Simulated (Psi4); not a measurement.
lead atom (Pb), triplet (core potentials on Pb).

Here is a job for Psi4.
```
memory 2 GB

molecule {
0 3
Pb    0.00000000    0.00000000    0.00000000
}

set {
  basis def2-tzvp
  reference uks
}

energy('wb97m-v')
print_variables()
```

What does this run give for the number of basis functions, total energy?


```yaml
number_of_basis_functions: 50
total_energy: -192.763 hartree
```

The energy leaves out the core electrons that the potential replaces, and belongs to the triplet state on which the SCF converged, which isn't shown to be the lowest.
